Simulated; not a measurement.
All-electron atom: the krypton ion Kr4+ in [Ar] 3d10 4s2 4p2 (the NIST ground configuration). All-electron calculation, Dirac Kohn-Sham, PW91, spin-unpolarised, spherical densities, finite nucleus; open shells are shared between the two j in proportion to 2j + 1; Fermi nuclear charge, rms radius 4.1884 fm. Program: a radial shooting solver on a logarithmic mesh with Libxc functionals.

Spin-orbit splittings of the eigenvalues, e(l+1/2) - e(l-1/2), with zeta = 2 splitting/(2l+1) and mean radii in bohr:

| shell | occ. | splitting (eV) | zeta (eV) | <r> j=l-1/2 | <r> j=l+1/2 |
|---|---|---|---|---|---|
| 2p | 6 | 53.88 | 35.92 | 0.1573 | 0.1613 |
| 3p | 6 | 7.949 | 5.299 | 0.5325 | 0.5429 |
| 3d | 10 | 1.315 | 0.5260 | 0.5497 | 0.5535 |
| 4p | 2 | 0.9927 | 0.6618 | 1.582 | 1.606 |
| 4d | 0 | 0.1109 | 0.04436 | 2.103 | 2.111 |

Timing: the calculation behind this needed 0.08 s of wall time on one thread (processor not recorded).
